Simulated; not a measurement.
Reactions of CH4O2Sn, SMILES `O=[CH][SnH2][OH]`.

Computed with an electronic-structure code on PBE0-D4/def2-TZVP structures; ΔE is electronic, products minus reactants. CBS: MP2 limit from def2 TZ/QZ plus the TZ coupled-cluster correction, frozen cores. This one scheme is used for every species, atoms too. Open shells (•) are unrestricted, without spin–orbit coupling. Spin–orbit coupling would lower the free atoms: a little for C, O; strongly for Sn. Elements past krypton have def2 core potentials. For Br, Ga, Sn outer-core shells are correlated without core-valence functions, so the limit isn't a true one: a few kJ/mol of doubt a bond, and 10 to 20 or more in all where bonds break to atoms. Scalar relativity is left out up to krypton. One conformer a species, not always the lowest.

```json
{"reaction": "`O=[CH][SnH2][OH]` + HBr → `[OH][SnH2][Br]` + `C=O`", "HF/CBS(def2) (kJ/mol)": "-165", "CCSD(T)/CBS(def2) (kJ/mol)": "-139"}
{"reaction": "`O=[CH][SnH2][OH]` → C• + 4 H• + 2 O• + Sn•", "HF/CBS(def2) (kJ/mol)": "1740", "CCSD(T)/CBS(def2) (kJ/mol)": "2684"}
{"reaction": "`O=[CH][SnH2][OH]` + H₂ → `[OH][SnH3]` + `C=O`", "HF/CBS(def2) (kJ/mol)": "-75", "CCSD(T)/CBS(def2) (kJ/mol)": "-40"}
{"reaction": "`O=[CH][SnH2][OH]` + CH₃NH₂ → `C[NH][SnH2][OH]` + `C=O`", "HF/CBS(def2) (kJ/mol)": "-33", "CCSD(T)/CBS(def2) (kJ/mol)": "-29"}
{"reaction": "`O=[CH][SnH2][OH]` + dimethylamine → `C[N](C)[SnH2][OH]` + `C=O`", "HF/CBS(def2) (kJ/mol)": "-23", "CCSD(T)/CBS(def2) (kJ/mol)": "-28"}
{"reaction": "`O=[CH][SnH2][OH]` + `[GaH3]` → `O=[CH][GaH2]` + `[OH][SnH3]`", "HF/CBS(def2) (kJ/mol)": "-5", "CCSD(T)/CBS(def2) (kJ/mol)": "-1"}
{"reaction": "`O=[CH][SnH2][OH]` + CH₃NH₂ → `C[NH][SnH2][CH]=O` + H₂O", "HF/CBS(def2) (kJ/mol)": "38", "CCSD(T)/CBS(def2) (kJ/mol)": "23"}
{"reaction": "`O=[CH][SnH2][OH]` + CH₄ → `[CH3][SnH2][CH]=O` + H₂O", "HF/CBS(def2) (kJ/mol)": "47", "CCSD(T)/CBS(def2) (kJ/mol)": "35"}
{"reaction": "`O=[CH][SnH2][OH]` → `C[O][Sn][OH]`", "HF/CBS(def2) (kJ/mol)": "-193", "CCSD(T)/CBS(def2) (kJ/mol)": "-211"}
{"reaction": "`O=[CH][SnH2][OH]` + H₂O → `[OH][SnH2][OH]` + `C=O`", "HF/CBS(def2) (kJ/mol)": "-73", "CCSD(T)/CBS(def2) (kJ/mol)": "-54"}
```

Largest T1 diagnostic: 0.017, for `C[O][Sn][OH]`.

Wall-clock times of runs on species here (2 to 14 atoms): PBE0-D4/def2-TZVP relaxation (18 runs), 0.15 s to 4.6 min each on 2 to 4 threads, plus one NVIDIA H100 GPU for one of the runs; PBE0-D4/def2-TZVP vibrational analysis (14 runs), 0.15 s to 2.3 min each on 2 to 4 threads. They ran on various AMD EPYC and Arm Neoverse processors (where recorded). Some hosts and some GPUs were shared, and the program was a development build.
